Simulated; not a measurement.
Values are calculated unless marked as measured or tabulated.
All-electron atom: Sr VIII in [Ar] 3d10 4p1 5p2 (not the ground configuration). Level of theory: scalar-relativistic Kohn-Sham, r2SCAN, spin-polarised, spherical densities, finite nucleus; open shells are filled with parallel spins first (spin-orbit coupling, left out, can overturn this in heavy ions); meta-GGA in the generalised Kohn-Sham scheme; Fermi nuclear charge, rms radius 4.224 fm (a radial shooting solver on a logarithmic mesh with Libxc functionals).

X-ray form factor f0, the Fourier transform of the density (f0(0) = 31):

sin(theta)/lambda (1/angstrom),f0 (electrons)
0.05,30.629
0.1,29.657
0.15,28.405
0.2,27.157
0.25,26.028
0.3,24.977
0.4,22.789
0.5,20.362
0.6,17.947
0.8,13.804
1,10.714
1.25,8.200
1.5,6.769
2,5.315

The run behind this took 0.21 s of wall time on one thread (processor not recorded).
